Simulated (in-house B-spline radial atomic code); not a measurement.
Ac²⁺. Computed with a B-spline radial atomic code. Model: all-electron spherical atom, spin shells full or empty, radial basis limit, no spin-orbit coupling, Breit or QED, empty-state partial waves extrapolated as (l+1/2)^-4, RPA, G0W0 and static COHSEX of the highest shell as one setting changes (uncorrelated shells keep exact exchange).

Empty levels are discrete states of a finite basis, so the steps are uneven.

Without the two-electron picture change, core correlation of heavy ions comes too large.

Given: element Ac; charge 2; filled core Rn; hamiltonian one-electron scalar X2C; mean-field start PBE; highest l of empty states 9; nuclear rms radius 5.6697 fm; lowest nl shells left uncorrelated 0; highest mean-field shell 7s up; box radius 17.55 bohr.

Shell: 7s 1 0 (electrons up and down).

```json
{"highest empty level kept (hartree)": "3", "RPA correlation energy (hartree)": "-0.9135", "G0W0 level (eV)": "-17.803", "G0W0 minus most complete (meV)": "203.7", "COHSEX level (eV)": "-19.657", "linearised minus solved G0W0 (meV)": "640.7"}
{"highest empty level kept (hartree)": "6", "RPA correlation energy (hartree)": "-1.241", "G0W0 level (eV)": "-17.871", "G0W0 minus most complete (meV)": "135.5", "COHSEX level (eV)": "-19.834", "linearised minus solved G0W0 (meV)": "659.7"}
{"highest empty level kept (hartree)": "10.5", "RPA correlation energy (hartree)": "-1.6464", "G0W0 level (eV)": "-17.918", "G0W0 minus most complete (meV)": "88", "COHSEX level (eV)": "-19.957", "linearised minus solved G0W0 (meV)": "673.2"}
{"highest empty level kept (hartree)": "18", "RPA correlation energy (hartree)": "-2.0938", "G0W0 level (eV)": "-17.948", "G0W0 minus most complete (meV)": "58.1", "COHSEX level (eV)": "-20.033", "linearised minus solved G0W0 (meV)": "681.7"}
{"highest empty level kept (hartree)": "30", "RPA correlation energy (hartree)": "-2.5482", "G0W0 level (eV)": "-17.968", "G0W0 minus most complete (meV)": "38", "COHSEX level (eV)": "-20.08", "linearised minus solved G0W0 (meV)": "687.4"}
{"highest empty level kept (hartree)": "54", "RPA correlation energy (hartree)": "-3.2537", "G0W0 level (eV)": "-17.984", "G0W0 minus most complete (meV)": "22.2", "COHSEX level (eV)": "-20.117", "linearised minus solved G0W0 (meV)": "692"}
{"highest empty level kept (hartree)": "90", "RPA correlation energy (hartree)": "-4.0199", "G0W0 level (eV)": "-17.992", "G0W0 minus most complete (meV)": "14.7", "COHSEX level (eV)": "-20.138", "linearised minus solved G0W0 (meV)": "694.1"}
{"highest empty level kept (hartree)": "180", "RPA correlation energy (hartree)": "-5.0023", "G0W0 level (eV)": "-17.999", "G0W0 minus most complete (meV)": "7.5", "COHSEX level (eV)": "-20.158", "linearised minus solved G0W0 (meV)": "696.2"}
{"highest empty level kept (hartree)": "360", "RPA correlation energy (hartree)": "?", "G0W0 level (eV)": "?", "G0W0 minus most complete (meV)": "?", "COHSEX level (eV)": "?", "linearised minus solved G0W0 (meV)": "?"}
{"highest empty level kept (hartree)": "750", "RPA correlation energy (hartree)": "?", "G0W0 level (eV)": "?", "G0W0 minus most complete (meV)": "?", "COHSEX level (eV)": "?", "linearised minus solved G0W0 (meV)": "?"}
{"highest empty level kept (hartree)": "1800", "RPA correlation energy (hartree)": "-7.2343", "G0W0 level (eV)": "-18.006", "G0W0 minus most complete (meV)": "0.5", "COHSEX level (eV)": "-20.181", "linearised minus solved G0W0 (meV)": "698.2"}
{"highest empty level kept (hartree)": "6000", "RPA correlation energy (hartree)": "-7.6451", "G0W0 level (eV)": "-18.006", "G0W0 minus most complete (meV)": "0", "COHSEX level (eV)": "-20.183", "linearised minus solved G0W0 (meV)": "698.3"}
```

(1) What follows for highest empty level kept = 750?

(2) What follows for highest empty level kept = 360?

Results:

(1) RPA correlation energy -6.6317 hartree; G0W0 level -18.005 eV; G0W0 minus most complete 1.7 meV; COHSEX level -20.177 eV; linearised minus solved G0W0 697.9 meV.

(2) RPA correlation energy -5.9309 hartree; G0W0 level -18.003 eV; G0W0 minus most complete 3.6 meV; COHSEX level -20.17 eV; linearised minus solved G0W0 697.3 meV.

Cost: 12 timed runs behind this needed 4.7 to 11 s of wall time each (median 8.4 s), on one thread of Arm Neoverse N1. The hosts were shared with other jobs, which can slow a run.
